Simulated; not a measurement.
Cu(PMe2H)H (C₂H₈CuP). The state is a singlet with charge 0. Geometry PBE-D4/def2-SVP; atoms count from 1.

```xyz
12

Cu   -0.220    2.256   -0.894
P    -0.042    0.088   -0.546
C     1.511   -0.473    0.286
C    -1.379   -0.682    0.472
H    -0.051   -0.790   -1.684
H     2.382   -0.183   -0.334
H     1.526   -1.569    0.452
H     1.598    0.048    1.260
H    -1.415   -0.170    1.454
H    -2.354   -0.526   -0.030
H    -1.214   -1.767    0.629
H    -0.340    3.769   -1.064
```

Question: Estimate the Mulliken populations from the PBE0/def2-TZVP orbitals of the program.

Answer: 
```json
{"atom": "Cu1", "charge (e)": "-0.43", "d electrons": "9.82"}
{"atom": "P2", "charge (e)": "0.26", "d electrons": "–"}
{"atom": "C3", "charge (e)": "-0.43", "d electrons": "–"}
{"atom": "C4", "charge (e)": "-0.43", "d electrons": "–"}
{"atom": "H5", "charge (e)": "0.07", "d electrons": "–"}
{"atom": "H6", "charge (e)": "0.16", "d electrons": "–"}
{"atom": "H7", "charge (e)": "0.14", "d electrons": "–"}
{"atom": "H8", "charge (e)": "0.16", "d electrons": "–"}
{"atom": "H9", "charge (e)": "0.16", "d electrons": "–"}
{"atom": "H10", "charge (e)": "0.16", "d electrons": "–"}
{"atom": "H11", "charge (e)": "0.14", "d electrons": "–"}
{"atom": "H12", "charge (e)": "0.04", "d electrons": "–"}
```
Mulliken values depend strongly on the basis.

Question: And the Mayer bond orders between heavy atoms (over 0.3)?

Answer: Cu1–P2 0.66 (2.20 Å); P2–C3 1.02 (1.85 Å); P2–C4 1.02 (1.85 Å).
